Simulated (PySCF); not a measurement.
Intended: HfO, singlet, at a GFN2-xTB geometry (such geometries of metal compounds can be far from the true shape) (core potentials on Hf), CASSCF(6,7)/def2-SVP (PySCF).

PySCF was given this input:
```python
from pyscf import gto, scf, mcscf
import numpy

mol = gto.M(
    atom='''
Hf   -0.00000000   -0.00000000   -0.17306247
O     0.00000000    0.00000000    1.55756225
''',
    basis='def2-svp',
    ecp={'Hf': 'def2-svp'},
    verbose=4,
)

mf = scf.RHF(mol)
mf.kernel()
mc = mcscf.CASSCF(mf, 7, 7)
mc.fix_spin_(ss=0.0)
mc.kernel()
occ = numpy.linalg.eigvalsh(mc.fcisolver.make_rdm1(mc.ci, mc.ncas, mc.nelecas))[::-1]
ss = mc.fcisolver.spin_square(mc.ci, mc.ncas, mc.nelecas)[0]
print('natural occupations', occ.round(4), ' <S^2>', round(ss, 4))
```

What the program printed (banner, timings and long lists left out):

```
initial guess = minao
damping factor = 0
level_shift factor = 0
DIIS = <class 'pyscf.scf.diis.CDIIS'>
diis_start_cycle = 1
diis_space = 8
diis_damp = 0
SCF conv_tol = 1e-09
SCF conv_tol_grad = None
SCF max_cycles = 50
direct_scf = True
direct_scf_tol = 1e-13
Set gradient conv threshold to 3.16228e-05
Initial guess from minao.
init E= -109.196732269366
  HOMO = -0.383746496841439  LUMO = -0.205398370296063  gap/eV = 4.85310
cycle= 1 E= -122.03859775754  delta_E= -12.8  |g|= 1.01  |ddm|= 6.88
  HOMO = -0.225787398492522  LUMO = -0.000282179353396768  gap/eV = 6.13631
cycle= 2 E= -121.831218875912  delta_E= 0.207  |g|= 1.39  |ddm|= 1.59
  HOMO = -0.253026363351754  LUMO = 0.0258426992556415  gap/eV = 7.58841
cycle= 3 E= -122.235621950235  delta_E= -0.404  |g|= 0.105  |ddm|= 1.06
  HOMO = -0.268794980675409  LUMO = 0.01712487598071  gap/eV = 7.78028
cycle= 4 E= -122.238751006784  delta_E= -0.00313  |g|= 0.0135  |ddm|= 0.164
  HOMO = -0.26647072002141  LUMO = 0.0180032910927761  gap/eV = 7.74093
cycle= 5 E= -122.238908325541  delta_E= -0.000157  |g|= 0.00531  |ddm|= 0.0625
  HOMO = -0.266937535614868  LUMO = 0.0175404598432973  gap/eV = 7.74104
cycle= 6 E= -122.238934115191  delta_E= -2.58e-05  |g|= 0.0015  |ddm|= 0.0242
  HOMO = -0.267098544693408  LUMO = 0.0173680311597489  gap/eV = 7.74073
cycle= 7 E= -122.238937238861  delta_E= -3.12e-06  |g|= 0.000693  |ddm|= 0.00668
  HOMO = -0.267085386578369  LUMO = 0.0173693005691749  gap/eV = 7.74041
cycle= 8 E= -122.238937957777  delta_E= -7.19e-07  |g|= 0.000265  |ddm|= 0.00292
  HOMO = -0.267087795107692  LUMO = 0.0173701348704356  gap/eV = 7.74049
cycle= 9 E= -122.238938047269  delta_E= -8.95e-08  |g|= 3.24e-05  |ddm|= 0.00132
  HOMO = -0.267087758573069  LUMO = 0.0173683916190672  gap/eV = 7.74045
cycle= 10 E= -122.238938048079  delta_E= -8.11e-10  |g|= 8.29e-06  |ddm|= 0.000112
  HOMO = -0.267087937888892  LUMO = 0.0173680684077948  gap/eV = 7.74044
Extra cycle  E= -122.238938048151  delta_E= -7.15e-11  |g|= 3.98e-06  |ddm|= 3e-05
converged SCF energy = -122.238938048151
Traceback (most recent call last):
  File "input.py", line 18, in <module>
  File "site-packages/pyscf/mcscf/mc1step.py", line 870, in kernel
  File "site-packages/pyscf/mcscf/casci.py", line 875, in check_sanity
  File "site-packages/pyscf/mcscf/casci.py", line 825, in ncore
AssertionError
```

Question: What went wrong, and how is it mended?

Answer: The active electrons leave an odd number for the core. The run stops with an error: `AssertionError`. Mend: 6 active electrons.
```diff
 mf.kernel()
-mc = mcscf.CASSCF(mf, 7, 7)
+mc = mcscf.CASSCF(mf, 7, 6)
 mc.fix_spin_(ss=0.0)
```
The mended run converges to -122.37030 Eh.
